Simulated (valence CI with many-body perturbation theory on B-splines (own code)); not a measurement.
# E1 transitions of No LXXI

Method: relativistic CI+MBPT: four valence electrons over a frozen Dirac-Fock core [Ar] 3d10, a basis of 11 s, 11 p, 9 d, 7 f, 5 g, 2 h, 1 i functions for each j, with the one-electron correlation potential Σ1, the two-electron term Σ2, the three-electron term Σ3, Breit, model QED; selected CI, second order for the rest (own B-spline code, finite nucleus).

No measured spectrum was set against this ion. As an estimate, large intervals hold to a few tenths of a per cent, small ones and those within an open d or f shell to about a per cent.

Lines 151 to 200 of 244 in falling wavelength, among levels below 1722.3 eV, chosen from the strongest by gf and those to the six lowest levels. Wavelengths and rates use the calculated energies. Electric multipoles are in the length gauge, E1 and E2 with the static RPA response of the core. Weak lines are less certain than strong ones. Lines between different terms over intervals too small for the method are left out, as are lines whose strength nearly cancels. The highest levels of a list are the least certain.

Levels are named by their leading jj configuration (3d3/2^4 stands for four electrons in 3d with j = 3/2), which in mixed levels can hold well under half, so a name can repeat and another be missing. Letters in brackets count levels of one name in rising energy.

```csv
λ vac (nm),Upper,Lower,A (s⁻¹),S (a.u.) with core polarisation,S without
1.651,(4s 4p1/2 4p3/2^2) J=1 [b],(4s^2 4p1/2 4p3/2) J=2,1.01e+13,6.73e-02,7.04e-02
1.650,(4s 4p1/2 4p3/2 4d3/2) J=2 [c],(4s^2 4p1/2 4d3/2) J=2,9.69e+11,1.07e-02,1.12e-02
1.649,(4s 4p1/2 4p3/2 4d5/2) J=1 [c],(4s^2 4p1/2 4d5/2) J=2,3.58e+12,2.38e-02,2.49e-02
1.649,(4s 4p1/2 4p3/2 4d5/2) J=2 [c],(4s^2 4p1/2 4d5/2) J=3,6.60e+12,7.30e-02,7.63e-02
1.647,(4s 4p1/2 4p3/2 4d3/2) J=1 [c],(4s^2 4p1/2 4d3/2) J=2,7.14e+12,4.73e-02,4.95e-02
1.647,(4s 4p1/2 4p3/2 4d3/2) J=3 [c],(4s^2 4p1/2 4d3/2) J=2,7.77e+12,1.20e-01,1.25e-01
1.646,(4p1/2^2 4p3/2^2) J=2,(4s 4p1/2^2 4p3/2) J=2,3.97e+12,4.37e-02,4.56e-02
1.645,(4s 4p1/2 4p3/2^2) J=1 [a],(4s^2 4p1/2 4p3/2) J=1,8.02e+12,5.29e-02,5.53e-02
1.645,(4s 4p1/2 4p3/2 4d5/2) J=3 [d],(4s^2 4p1/2 4d5/2) J=3,7.03e+12,1.08e-01,1.13e-01
1.644,(4s 4p1/2 4p3/2 4d5/2) J=2 [c],(4s^2 4p1/2 4d5/2) J=2,8.50e+11,9.33e-03,9.75e-03
1.643,(4s 4p1/2 4p3/2^2) J=2 [b],(4s^2 4p1/2 4p3/2) J=1,1.20e+11,1.31e-03,1.37e-03
1.639,(4s 4p1/2 4p3/2 4d5/2) J=2 [d],(4s^2 4p1/2 4d5/2) J=3,2.91e+12,3.16e-02,3.30e-02
1.637,(4s 4p1/2 4p3/2^2) J=1 [b],(4s^2 4p1/2 4p3/2) J=1,4.26e+12,2.77e-02,2.89e-02
1.635,(4s 4p1/2 4p3/2 4d5/2) J=2 [d],(4s^2 4p1/2 4d5/2) J=2,5.82e+12,6.28e-02,6.56e-02
1.616,(4s 4p1/2 4p3/2 4d3/2) J=1 [a],(4s 4p1/2^2 4p3/2) J=1,5.54e+05,3.46e-09,3.17e-09
1.616,(4s 4p1/2 4p3/2 4d3/2) J=0 [a],(4s 4p1/2^2 4p3/2) J=1,1.11e+12,2.32e-03,2.43e-03
1.614,(4s 4p1/2 4p3/2 4d3/2) J=2 [a],(4s 4p1/2^2 4p3/2) J=1,5.52e+11,5.72e-03,5.99e-03
1.603,(4s 4p1/2 4p3/2 4d3/2) J=1 [d],(4s^2 4p1/2 4d3/2) J=2,1.92e+11,1.17e-03,1.23e-03
1.598,(4s 4p1/2 4p3/2 4d3/2) J=2 [d],(4s^2 4p1/2 4d3/2) J=2,1.76e+12,1.77e-02,1.86e-02
1.571,(4s 4p1/2 4p3/2 4d3/2) J=1 [a],(4s 4p1/2^2 4p3/2) J=2,1.49e+11,8.56e-04,8.97e-04
1.569,(4s 4p1/2 4p3/2 4d3/2) J=2 [a],(4s 4p1/2^2 4p3/2) J=2,1.09e+12,1.03e-02,1.08e-02
1.560,(4s 4p1/2 4p3/2 4d3/2) J=3 [a],(4s 4p1/2^2 4p3/2) J=2,2.34e+11,3.07e-03,3.22e-03
1.555,(4s 4p1/2 4p3/2 4d3/2) J=2 [b],(4s 4p1/2^2 4p3/2) J=1,1.94e+11,1.80e-03,1.89e-03
1.543,(4s 4p1/2 4p3/2 4d3/2) J=1 [b],(4s 4p1/2^2 4p3/2) J=1,5.07e+11,2.76e-03,2.89e-03
1.539,(4s 4p1/2 4p3/2 4d3/2) J=2 [c],(4s 4p1/2^2 4p3/2) J=1,6.47e+10,5.82e-04,6.08e-04
1.536,(4s 4p1/2 4p3/2 4d3/2) J=1 [c],(4s 4p1/2^2 4p3/2) J=1,1.61e+10,8.65e-05,9.07e-05
1.527,(4s^2 4d3/2^2) J=2,(4s^2 4p1/2 4d3/2) J=1,1.72e+13,1.52e-01,1.59e-01
1.513,(4s 4p1/2 4p3/2 4d3/2) J=2 [b],(4s 4p1/2^2 4p3/2) J=2,2.13e+12,1.82e-02,1.91e-02
1.509,(4s^2 4p3/2 4d3/2) J=2,(4s^2 4p1/2 4p3/2) J=2,1.09e+13,9.24e-02,9.69e-02
1.505,(4s^2 4p3/2 4d3/2) J=3,(4s^2 4p1/2 4p3/2) J=2,1.27e+13,1.50e-01,1.57e-01
1.504,(4s 4p1/2 4p3/2 4d3/2) J=3 [b],(4s 4p1/2^2 4p3/2) J=2,9.28e+12,1.09e-01,1.14e-01
1.503,(4s 4p1/2 4p3/2 4d5/2) J=2 [b],(4s^2 4p1/2 4d3/2) J=1,8.92e+11,7.47e-03,7.83e-03
1.503,(4s^2 4p3/2 4d3/2) J=1,(4s^2 4p1/2 4p3/2) J=2,2.02e+12,1.02e-02,1.07e-02
1.502,(4s 4p1/2 4p3/2 4d3/2) J=1 [b],(4s 4p1/2^2 4p3/2) J=2,8.46e+12,4.24e-02,4.45e-02
1.500,(4s 4p1/2^2 4f5/2) J=2,(4s^2 4p1/2 4p3/2) J=2,8.47e+11,7.05e-03,7.39e-03
1.500,(4s^2 4d3/2^2) J=0,(4s^2 4p1/2 4d3/2) J=1,3.26e+13,5.43e-02,5.69e-02
1.498,(4s 4p1/2 4p3/2 4d3/2) J=1 [d],(4s 4p1/2^2 4p3/2) J=1,2.06e+13,1.03e-01,1.08e-01
1.498,(4s 4p1/2 4p3/2 4d3/2) J=2 [c],(4s 4p1/2^2 4p3/2) J=2,1.63e+13,1.35e-01,1.42e-01
1.497,(4s^2 4p3/2 4d3/2) J=2,(4s^2 4p1/2 4p3/2) J=1,7.36e+12,6.10e-02,6.39e-02
1.496,(4s 4p1/2^2 4f5/2) J=3,(4s^2 4p1/2 4p3/2) J=2,8.75e+08,1.01e-05,1.07e-05
1.495,(4s 4p1/2 4p3/2 4d3/2) J=1 [c],(4s 4p1/2^2 4p3/2) J=2,6.41e+12,3.17e-02,3.33e-02
1.495,(4s 4p1/2 4p3/2 4d3/2) J=3 [c],(4s 4p1/2^2 4p3/2) J=2,5.61e+12,6.47e-02,6.79e-02
1.493,(4s 4p1/2 4p3/2 4d3/2) J=2 [d],(4s 4p1/2^2 4p3/2) J=1,1.24e+13,1.02e-01,1.07e-01
1.492,(4s^2 4p3/2 4d3/2) J=0,(4s^2 4p1/2 4p3/2) J=1,1.56e+13,2.55e-02,2.68e-02
1.491,(4s^2 4p3/2 4d3/2) J=1,(4s^2 4p1/2 4p3/2) J=1,1.44e+13,7.07e-02,7.41e-02
1.490,(4s 4p1/2 4p3/2 4d3/2) J=0 [b],(4s 4p1/2^2 4p3/2) J=1,1.59e+13,2.60e-02,2.73e-02
1.489,(4s 4p1/2^2 4f5/2) J=2,(4s^2 4p1/2 4p3/2) J=1,4.38e+11,3.57e-03,3.74e-03
1.488,(4s^2 4p1/2 4d3/2) J=1,(4s^2 4p1/2^2) J=0,2.19e+13,1.07e-01,1.12e-01
1.485,(4s 4p1/2 4p3/2 4d5/2) J=2 [a],(4s^2 4p1/2 4d3/2) J=2,1.89e+09,1.52e-05,1.61e-05
1.471,(4s^2 4d3/2^2) J=2,(4s^2 4p1/2 4d3/2) J=2,1.37e+13,1.08e-01,1.13e-01
```

The calculation behind this took 3 min of wall time on one thread of Intel Xeon 6975P-C (Granite Rapids). The host was shared with other jobs, which can slow a run.
